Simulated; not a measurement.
Hs, configuration [Rn] 5f14 6d6 7s2 (the NIST ground configuration).

Calculated with a radial shooting solver on a logarithmic mesh with Libxc functionals: Dirac Kohn-Sham, PBE, spin-unpolarised, spherical densities, point nucleus; open shells fill j = l - 1/2 first.

Energy parts (hartree):
part                        energy
total                  -42964.9941
kinetic                 60014.2614
electron-nucleus      -117820.9725
Hartree                 15496.4515
exchange-correlation     -654.7345

Orbitals (lengths in bohr, moments of r in powers of bohr; r(max) is where P^2 peaks):
1s1/2: occ. 2; eigenvalue (hartree) -6412.605; r(max) 0.005743; <1/r> 173.9; <r^2> 0.0001581; <r> 0.01044; small-component weight 1.90e-01
2s1/2: occ. 2; eigenvalue (hartree) -1280.000; r(max) 0.03694; <1/r> 45.85; <r^2> 0.002267; <r> 0.04296; small-component weight 4.63e-02
2p1/2: occ. 2; eigenvalue (hartree) -1238.499; r(max) 0.02477; <1/r> 45.50; <r^2> 0.001494; <r> 0.03382; small-component weight 4.65e-02
2p3/2: occ. 4; eigenvalue (hartree) -912.6414; r(max) 0.03612; <1/r> 27.52; <r^2> 0.002648; <r> 0.04655; small-component weight 3.59e-02
3s1/2: occ. 2; eigenvalue (hartree) -338.9506; r(max) 0.1060; <1/r> 16.13; <r^2> 0.01492; <r> 0.1134; small-component weight 1.62e-02
3p1/2: occ. 2; eigenvalue (hartree) -320.5072; r(max) 0.09702; <1/r> 15.95; <r^2> 0.01317; <r> 0.1055; small-component weight 1.61e-02
3p3/2: occ. 4; eigenvalue (hartree) -242.3378; r(max) 0.1191; <1/r> 11.16; <r^2> 0.01917; <r> 0.1282; small-component weight 1.30e-02
3d3/2: occ. 4; eigenvalue (hartree) -215.8887; r(max) 0.09032; <1/r> 11.06; <r^2> 0.01409; <r> 0.1095; small-component weight 1.29e-02
3d5/2: occ. 6; eigenvalue (hartree) -201.9943; r(max) 0.09581; <1/r> 10.30; <r^2> 0.01562; <r> 0.1158; small-component weight 1.22e-02
4s1/2: occ. 2; eigenvalue (hartree) -94.53320; r(max) 0.2348; <1/r> 6.859; <r^2> 0.06739; <r> 0.2439; small-component weight 6.23e-03
4p1/2: occ. 2; eigenvalue (hartree) -85.93833; r(max) 0.2298; <1/r> 6.716; <r^2> 0.06600; <r> 0.2403; small-component weight 6.11e-03
4p3/2: occ. 4; eigenvalue (hartree) -64.00139; r(max) 0.2706; <1/r> 5.085; <r^2> 0.09056; <r> 0.2823; small-component weight 4.91e-03
4d3/2: occ. 4; eigenvalue (hartree) -51.28622; r(max) 0.2567; <1/r> 4.917; <r^2> 0.08660; <r> 0.2742; small-component weight 4.68e-03
4d5/2: occ. 6; eigenvalue (hartree) -47.62753; r(max) 0.2674; <1/r> 4.647; <r^2> 0.09371; <r> 0.2856; small-component weight 4.43e-03
4f5/2: occ. 6; eigenvalue (hartree) -30.90239; r(max) 0.2199; <1/r> 4.427; <r^2> 0.08152; <r> 0.2655; small-component weight 4.08e-03
4f7/2: occ. 8; eigenvalue (hartree) -29.84325; r(max) 0.2244; <1/r> 4.326; <r^2> 0.08468; <r> 0.2709; small-component weight 3.97e-03
5s1/2: occ. 2; eigenvalue (hartree) -23.39948; r(max) 0.4708; <1/r> 3.143; <r^2> 0.2653; <r> 0.4868; small-component weight 2.29e-03
5p1/2: occ. 2; eigenvalue (hartree) -19.71428; r(max) 0.4777; <1/r> 3.018; <r^2> 0.2787; <r> 0.4978; small-component weight 2.18e-03
5p3/2: occ. 4; eigenvalue (hartree) -13.63761; r(max) 0.5558; <1/r> 2.387; <r^2> 0.3810; <r> 0.5825; small-component weight 1.69e-03
5d3/2: occ. 4; eigenvalue (hartree) -8.45800; r(max) 0.5786; <1/r> 2.177; <r^2> 0.4397; <r> 0.6226; small-component weight 1.46e-03
5d5/2: occ. 6; eigenvalue (hartree) -7.58575; r(max) 0.6014; <1/r> 2.065; <r^2> 0.4779; <r> 0.6492; small-component weight 1.36e-03
6s1/2: occ. 2; eigenvalue (hartree) -3.82162; r(max) 0.9531; <1/r> 1.354; <r^2> 1.173; <r> 1.025; small-component weight 6.28e-04
6p1/2: occ. 2; eigenvalue (hartree) -2.59824; r(max) 1.013; <1/r> 1.229; <r^2> 1.391; <r> 1.113; small-component weight 5.30e-04
5f5/2: occ. 6; eigenvalue (hartree) -1.61714; r(max) 0.6646; <1/r> 1.647; <r^2> 0.7419; <r> 0.7942; small-component weight 9.10e-04
6p3/2: occ. 4; eigenvalue (hartree) -1.47792; r(max) 1.218; <1/r> 0.9537; <r^2> 2.106; <r> 1.368; small-component weight 3.52e-04
5f7/2: occ. 8; eigenvalue (hartree) -1.45249; r(max) 0.6783; <1/r> 1.602; <r^2> 0.7827; <r> 0.8150; small-component weight 8.71e-04
7s1/2: occ. 2; eigenvalue (hartree) -0.27983; r(max) 2.357; <1/r> 0.4568; <r^2> 8.871; <r> 2.793; small-component weight 7.93e-05
6d3/2: occ. 4; eigenvalue (hartree) -0.22007; r(max) 1.547; <1/r> 0.6513; <r^2> 4.775; <r> 2.005; small-component weight 1.63e-04
6d5/2: occ. 2; eigenvalue (hartree) -0.15148; r(max) 1.656; <1/r> 0.5915; <r^2> 5.895; <r> 2.213; small-component weight 1.34e-04

The highest occupied level is 6d5/2 at -4.122 eV. Summed over all electrons, <r^2> = 83.14 bohr^2, which gives a Langevin (diamagnetic) susceptibility term of -65.8 x 10^-6 cm^3/mol. The density falls to 0.001 e/bohr^3 at r = 4.63 bohr. For comparison, the ionisation energy in NIST's Atomic Spectra Database is 7.6 eV (semi-empirical). In exact Kohn-Sham theory the highest level is minus the ionisation energy, but local and semilocal functionals leave it too shallow, through self-interaction and a potential that decays too fast; potentials with the right tail come closer.

Beside tabulated values, note that spin-unpolarised runs miss the spin-polarisation part of the exchange energy of open shells.

The calculation behind this needed 0.22 s of wall time on one thread (processor not recorded).
